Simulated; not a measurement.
Reactions of GeH$_{7}$NSSi, SMILES `N[SiH2][GeH2][SH]`.

Computed with an electronic-structure code on PBE0-D4/def2-TZVP structures; ΔE is electronic, products minus reactants. CCSD(T)/CBS adds triple-zeta CCSD(T) − MP2 to the extrapolated MP2 energy (def2 sets, frozen cores). This one scheme is used for every species. DFT in def2-TZVPP. B3LYP here is the variant with VWN-RPA as its local correlation; programs differ in this. def2 core potentials past Kr. For Ge, Sn outer-core shells are correlated without core-valence functions, which leaves a few kJ/mol of doubt a bond. Scalar relativity is left out up to krypton. One conformer a species, not always the lowest. Close contacts that the SMILES don't draw, and that count in the energies: S···Al 2.50 Å in `N[SiH2][AlH][SiH2]S`.

```
                                                                           reaction  MP2/CBS(def2) (kcal/mol)  B3LYP-D4 (kcal/mol)  CCSD(T)/CBS(def2) (kcal/mol)
                          `N[SiH2][GeH2][SH]` + PH₃ → `[PH2][GeH2][SH]` + `N[SiH3]`                      -4.1                 -2.8                          -3.0
                          `N[SiH2][GeH2][SH]` + `CCO` → `CCO[SiH2]N` + `[SH][GeH3]`                     -24.2                -23.2                         -23.3
             `N[SiH2][GeH2][SH]` + `[OH][SnH3]` → `N[SiH2][O][SnH3]` + `[SH][GeH3]`                     -28.9                -27.3                         -28.2
                  `N[SiH2][GeH2][SH]` + `O[SiH3]` → `N[SiH2]O[SiH3]` + `[SH][GeH3]`                     -27.6                -27.1                         -27.0
                                           `N[SiH2][GeH2][SH]` → `N[SiH2][S][GeH3]`                     -16.3                -13.3                         -14.5
            `N[SiH2][GeH2][SH]` + `N[SiH](N)O` → `N[SiH2]N[SiH](N)O` + `[SH][GeH3]`                     -16.8                -16.2                         -16.1
                           `N[SiH2][GeH2][SH]` + HCl → `[SH][GeH2][Cl]` + `N[SiH3]`                     -15.3                -14.6                         -14.0
                `N[SiH2][GeH2][SH]` + `C[SiH2]O` → `C[SiH2]O[SiH2]N` + `[SH][GeH3]`                     -28.2                -27.8                         -27.6
                                `N[SiH2][GeH2][SH]` + H₂ → `[SiH3][GeH2][SH]` + NH₃                       6.5                  4.8                           4.6
`N[SiH2][GeH2][SH]` + `C[O][AlH][SiH2]S` → `N[SiH2][AlH][SiH2]S` + `C[O][GeH2][SH]`                      26.0                 26.3                          25.3
```

Largest T1 diagnostic: 0.014, for `[OH][SnH3]`.

Wall-clock times of runs on species here (2 to 15 atoms): PBE0-D4/def2-TZVPP single point (24 runs), 0.05 to 11 s each on 2 to 4 threads, plus one NVIDIA H100 GPU for one of the runs; B3LYP-D4/def2-TZVPP single point (24 runs), 0.1 to 15 s each on 2 to 4 threads, plus one NVIDIA H100 GPU for one of the runs; PBE0-D4/def2-TZVP relaxation (24 runs), 0.15 s to 3.9 min each on 2 to 4 threads, plus one NVIDIA H100 GPU for 2 of the runs; CCSD(T)/def2-TZVPP single point (24 runs), 0.1 s to 12 min each on 2 to 4 threads, plus one NVIDIA H100 GPU for 2 of the runs; PBE0-D4/def2-TZVP vibrational analysis (19 runs), 0.15 s to 6.4 min each on 2 to 4 threads. They ran on various AMD EPYC, Arm Neoverse and Intel Xeon processors (where recorded). Some hosts and some GPUs were shared, and the program was a development build.
